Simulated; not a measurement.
U, 92 electrons, occupied as [Rn] 5f3 6d1 7s2. Method: scalar-relativistic Kohn-Sham, LDA (Slater exchange, Perdew-Wang correlation), spin-polarised, spherical densities, finite nucleus; open shells are filled with parallel spins first (spin-orbit coupling, left out, can overturn this in heavy ions); Fermi nuclear charge, rms radius 5.8571 fm; computed with a radial shooting solver on a logarithmic mesh with Libxc functionals.

Local quantities along the radius. ELF = 1/(1 + alpha^2) is the electron localisation function; alpha = (tau - tau_W)/tau_unif compares the Pauli kinetic energy density with that of the uniform gas (summed over spins). tau is taken from the large components.

r (bohr)	ELF	alpha
0.001036	1.000	0.02143
0.001427	0.999	0.02527
0.001981	0.999	0.03156
0.002728	0.998	0.04195
0.003757	0.996	0.06086
0.005173	0.990	0.09875
0.007124	0.967	0.1837
0.009811	0.866	0.3931
0.01351	0.567	0.8736
0.01861	0.339	1.395
0.02583	0.469	1.064
0.03557	0.714	0.6325
0.04899	0.688	0.6726
0.06746	0.387	1.258
0.0929	0.482	1.037
0.1279	0.706	0.6457
0.1762	0.397	1.233
0.2426	0.469	1.064
0.3368	0.712	0.6363
0.4638	0.377	1.285
0.6388	0.510	0.9809
0.8797	0.587	0.8390
1.211	0.381	1.275
1.668	0.564	0.8788
2.297	0.401	1.223
3.164	0.229	1.837
4.392	0.474	1.054
6.048	0.466	1.069
8.329	0.081	3.376
11.47	0.001	30.92

On this mesh the ELF has minima near r = 0.019, 0.079, 0.21, 0.54, 1.2, 3.2 bohr, which separate the shells, and maxima near 0.042 (0.74), 0.13 (0.71), 0.34 (0.71), 0.75 (0.64), 1.7 (0.56), 5.2 (0.54).

Self-consistent cycle (total energy in hartree, residual of the potential): 1: -27946.97609, 9e+00; 2: -27948.45938, 5e+00; 3: -27947.85622, 1e+00; 4: -27947.56327, 1e-01; 5: -27947.55506, 2e-02; 6: -27947.55981, 2e-03; 7: -27947.55994, 1e-03; 8: -27947.55995, 3e-04; 9: -27947.55995, 2e-05; 10: -27947.55995, 7e-06; 11: -27947.55995, 2e-07; 12: -27947.55995, 4e-08; 13: -27947.55995, 1e-08.

The calculation behind this took 3.9 s of wall time on one thread (processor not recorded).
